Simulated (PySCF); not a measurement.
# Multinuclear NMR of C5H10O3Si

Bonds (- single, = double, # triple, : aromatic): C1-C2, C2=C3, C3-Si4, C3-O5, O5-C6, C6=O7, C6-O8, O8-C9. C1 carries H10, H11, H12; C2 carries H13; Si4 carries H14, H15, H16; C9 carries H17, H18, H19. Stereochemistry as in C/C=C(/[SiH3])OC(=O)OC.

Theory: σ from GIAO-PBE0/pcSseg-1, geometry: GFN2-xTB, in PySCF (one computed conformer, isolated molecule, relativity neglected, equivalent nuclei averaged).

(1) Predict the 29Si NMR data.

(2) What are the 17O shifts?

Answers

(1) 
| atoms | environment | σ (ppm) | δ (ppm) |
| --- | --- | --- | --- |
| Si4 | silicon bonded to C, 3 H | 430.5 | -73.9 |

Shieldings were converted by a linear fit to measured shifts: 29Si: δ = 279.94 − 0.822σ (rms 8.9 ppm, 72 shifts, 25.8 ppm with the 6 outliers that the fit left out vs TMS, solution or neat liquid). Occasional misses reach two or three times the rms, and more in compound classes unlike the fitted ones.

On a 400 MHz spectrometer 29Si resonates near 79.5 MHz, so 1 ppm is 79.5 Hz.

(2) 
```csv
atoms,environment,σ (ppm),δ (ppm)
O7,ester carbonyl oxygen,32.8,236.9
O5,ester alkoxy oxygen,116.6,160.5
O8,ester alkoxy oxygen,189.8,93.8
```

Shieldings were converted by a linear fit to measured shifts: 17O (scatter 10.7 ppm rms, 12.2 ppm with the 3 outliers that the fit left out vs liquid water, solution or neat liquid). A few per cent of atoms miss by over 2 rms, more outside the fitted compound classes.

On a 300 MHz spectrometer 17O resonates near 40.7 MHz, so 1 ppm is 40.7 Hz.

Run time: the PBE0/pcSseg-1 NMR shielding run behind this (19 atoms in its input) took 1.8 min of wall time on one thread of AMD EPYC, with a peak memory of 0.93 GiB. The host was shared with other jobs, which can slow a run.
